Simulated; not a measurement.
Coulomb parameter of the 5f shell of the thorium ion Th+ in the model configuration [Rn] 5f0.5 6d1 7s1.5, as a second difference U = [E(n + 0.25) + E(n - 0.25) - 2 E(n)] / (0.25)^2 with all orbitals relaxed. "Bare": the charge of the atom changes with n. "Screened": the 7s shell takes up the change at fixed total charge, which measures U(5f,5f) + U(7s,7s) - 2 U(5f,7s). Method: scalar-relativistic Kohn-Sham, PBEsol, spin-unpolarised, spherical densities, finite nucleus; Fermi nuclear charge, rms radius 5.7848 fm; computed with a radial shooting solver on a logarithmic mesh with Libxc functionals.

| case | configuration | E - E(n) (eV) |
|---|---|---|
| start | [Rn] 5f0.5 6d1 7s1.5 | 0.000 |
| bare +0.25 | [Rn] 5f0.75 6d1 7s1.5 | -1.948 |
| bare -0.25 | [Rn] 5f0.25 6d1 7s1.5 | 2.613 |
| screened +0.25 | [Rn] 5f0.75 6d1 7s1.25 | 0.203 |
| screened -0.25 | [Rn] 5f0.25 6d1 7s1.75 | -0.017 |

U(bare) = 10.644 eV, U(screened by 7s) = 2.977 eV, against the Slater integral F0(5f,5f) = 15.430 eV with frozen orbitals.

Time and hardware: 5 timed runs behind this needed 0.2 s of wall time each, on one thread (processor not recorded).
